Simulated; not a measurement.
C2H6Cl2Ti (`[CH3][Ti]([CH3])([Cl])[Cl]`), 11 atoms. Total charge 0; spin multiplicity 1. Correlated methods include outer-core shells of Ti, which these sets cover unevenly. Scalar relativity is left out up to krypton. All runs use 4 threads of an Intel Xeon 6975P-C on a shared host. Correlated methods freeze the cores.

Task: Give the basis size and wall time and peak host memory of each of these runs. RKS ωB97M-V/def2-SVP energy; RKS r2SCANh-D4/def2-TZVPP energy; RKS HSE06 (plane-wave form)-D4/def2-TZVPP energy; RHF-CCSD(T)/def2-SVP energy; RKS PBE0-D4/def2-QZVPP energy; RKS ωB97M-V/def2-QZVPP energy; RKS PBE0-D4/def2-TZVP relaxation (7 steps); RKS PBE0-D4/def2-TZVP frequencies; RKS revPBE-D4/def2-TZVPP energy; RHF-MP2/def2-QZVPP energy; RKS PBE-D4/def2-TZVPP energy and forces; RHF-CCSD(T)/def2-TZVPP energy. (Estimate.)

Result: The calculation gave: Other jobs shared the machine, so times are rough.

```
                                    level                   job  functions  wall time  peak host memory (GiB)
                 RKS revPBE-D4/def2-TZVPP                energy        294      1.9 s                    0.52
                    RKS PBE-D4/def2-TZVPP     energy and forces        294      2.1 s                    0.52
RKS HSE06 (plane-wave form)-D4/def2-TZVPP                energy        294      3.4 s                     1.1
                     RKS ωB97M-V/def2-SVP                energy        125      3.9 s                    0.63
                RKS r2SCANh-D4/def2-TZVPP                energy        294      4.6 s                     1.1
                     RHF-CCSD(T)/def2-SVP                energy        125      6.5 s                    0.77
                   RKS PBE0-D4/def2-QZVPP                energy        527      8.5 s                     2.7
                   RKS ωB97M-V/def2-QZVPP                energy        527       17 s                     3.1
                       RHF-MP2/def2-QZVPP                energy        527       21 s                     3.9
                    RKS PBE0-D4/def2-TZVP  relaxation (7 steps)        217       22 s                    0.79
                    RKS PBE0-D4/def2-TZVP           frequencies        217    2.2 min                    0.84
                   RHF-CCSD(T)/def2-TZVPP                energy        294    3.8 min                     4.4
```
